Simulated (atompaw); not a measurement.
**Pseudopotential generation for Eu (Z = 63): PAW (atompaw), LDA (PW92), scalar-relativistic.**

The input file (atompaw 4.2.0.5):

```
Eu 63
LDA-PW scalarrelativistic loggrid 2001 logderivrange -5 5 251
6 6 5 4 0 0
6 0 1.5
6 1 0.5
5 2 0
4 3 7
0 0 0
c
c
c
c
v
v
c
c
c
v
v
c
c
v
c
2
3.00 2.40 2.35 2.05
n
n
y
1.4
n
custom rrkj gramschmidtortho sinc
bessel
2.45
3.00
1.85
3.00
3.00
3.00
PWSCFOUT
UPFDX 0.0125d0 UPFXMIN -7.d0 UPFZMESH 63.d0
END
```

Command:

```bash
atompaw < Eu.input > Eu.log
```

Output (summary file):

```
[... start of the log left out ...]
   Valence                  :     -517.85786204488159

 PAW parameters:
       lmax =            2
         rc =    3.0130849334651644
        irc =         1516
   rc_shape =    2.4105294941607056
    rc_vloc =    2.3621279143784335
    rc_core =    2.0633660367273396
   Vloc: truncated form - Vps(r)=A.sin(qr)/r for r<rc
   Projector type: RRKJ pseudization + Gram-Schmidt ortho.
   Sinc^2 compensation charge shape zeroed at   2.4105E+00

 Number of basis functions     6
 No.   n  nodes  l      Energy         Cp coeff         Occ
  1    5    4    0   -0.3344161E+01  0.1000000E+01  0.2000000E+01
  2    6    5    0   -0.3062901E+00  0.7208137E+00  0.1500000E+01
  3    5    3    1   -0.1806022E+01  0.1000000E+01  0.6000000E+01
  4    6    4    1   -0.1153568E+00  0.4405381E+00  0.5000000E+00
  5    5    2    2   -0.1643931E+00  0.1000000E+01  0.0000000E+00
  6  999    3    2    0.1400000E+01  0.7738822E+00  0.0000000E+00

 Eigenvalues of overlap operator (in the basis of projectors):
    1       -1.62343762E-01
    2        2.26556150E-01
    3        4.14845721E-01
    4        2.93791868E+00
    5        1.02689089E+01
    6        1.82142485E+01

The overlap operator has at least one negative eigenvalue!
It might be not positive definite...
Program is stopping.
This probably means that your projectors are too similar
or that your PAW basis is incomplete.
Advice: try to change your input parameters (f.i. : reference energies).
```

The run stopped because the overlap operator built from these waves and projectors is not positive definite.

The run took about 21 s on one core of a shared server CPU.
